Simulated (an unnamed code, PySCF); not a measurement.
H$_{5}$NO$_{3}$Sn (SMILES [NH2][Sn]([OH])([OH])[OH]), singlet, at a GFN2-xTB geometry (such geometries of metal compounds can be far from the true shape) (all electrons, no relativity). Base run: CASSCF(4,4)/STO-3G in PySCF.

The PySCF input:
```python
from pyscf import gto, scf, mcscf
import numpy

mol = gto.M(
    atom='''
N     1.716961   -0.768578   -0.683285
Sn    0.019268    0.001225   -0.005985
O     0.197310    1.671415    0.911194
O    -1.165256    0.203911   -1.499669
O    -0.824673   -1.123247    1.297053
H     1.681602   -0.864121   -1.693291
H     2.500585   -0.155819   -0.481520
H    -0.061701    1.630772    1.832740
H    -1.934932    0.747731   -1.330293
H    -0.826732   -2.056395    1.086009
''',
    basis='sto-3g',
    charge=0,
    spin=0,
    verbose=3,
)

mf = scf.RHF(mol)
mf.kernel()
mc = mcscf.CASSCF(mf, 4, 4)
mc.fix_spin_(ss=0.0)
mc.kernel()
occ = numpy.linalg.eigvalsh(mc.fcisolver.make_rdm1(mc.ci, mc.ncas, mc.nelecas))[::-1]
ss = mc.fcisolver.spin_square(mc.ci, mc.ncas, mc.nelecas)[0]
print('natural occupations', occ.round(4), ' <S^2>', round(ss, 4))
```

Programs used: unnamed code, PySCF; a row that names a program was run with it.

The base run was repeated with changes; each row names its change, and settings that it needs were set with it.

| change | ΔE vs base (kcal/mol) | natural occupations | <S^2> of the state |
|---|---|---|---|
| base | 0.000 | 1.98 1.97 0.03 0.02 | 0.00 |
| orbitals = fixed (CASCI); correction = SC-NEVPT2 | -95.9 | 2.00 1.99 0.01 0.00 | 0.00 |
| active space = 8 electrons, 9 orbitals | -17.03 | 1.99 1.98 1.97 1.97 0.04 0.02 0.02 0.02 0.00 | 0.00 |
| state_average = 2 states | ___ | - | - |
| fix_spin_ = off | 0.000 | 1.98 1.97 0.03 0.02 | 0.00 |
| orbitals = fixed (CASCI) | 14.65 | 2.00 1.99 0.01 0.00 | 0.00 |
| active space = 8 electrons, 7 orbitals | ___ | ___ | 0.00 |
| active space = 4 electrons, 6 orbitals | -0.547 | 1.98 1.97 0.03 0.02 0.00 0.00 | 0.00 |
| active space = 6 electrons, 8 orbitals | ___ | ___ | 0.00 |
| code = unnamed | -9.00 | - | - |
| correction = SC-NEVPT2 | -98.0 | 1.98 1.97 0.03 0.02 | 0.00 |

Some entries are withheld; supply them.


- state_average = 2 states, ΔE vs base (kcal/mol): 12.73
- active space = 8 electrons, 7 orbitals, ΔE vs base (kcal/mol): -20.01
- active space = 8 electrons, 7 orbitals, natural occupations: 2.00 1.98 1.97 1.97 0.03 0.03 0.02
- active space = 6 electrons, 8 orbitals, ΔE vs base (kcal/mol): -8.23
- active space = 6 electrons, 8 orbitals, natural occupations: 1.98 1.98 1.97 0.03 0.02 0.02 0.00 0.00

Active orbitals are taken around the Fermi level unless the row says otherwise; CASSCF can end in different local minima, and two programs can end on different orbitals. State-averaged rows give the lowest state.
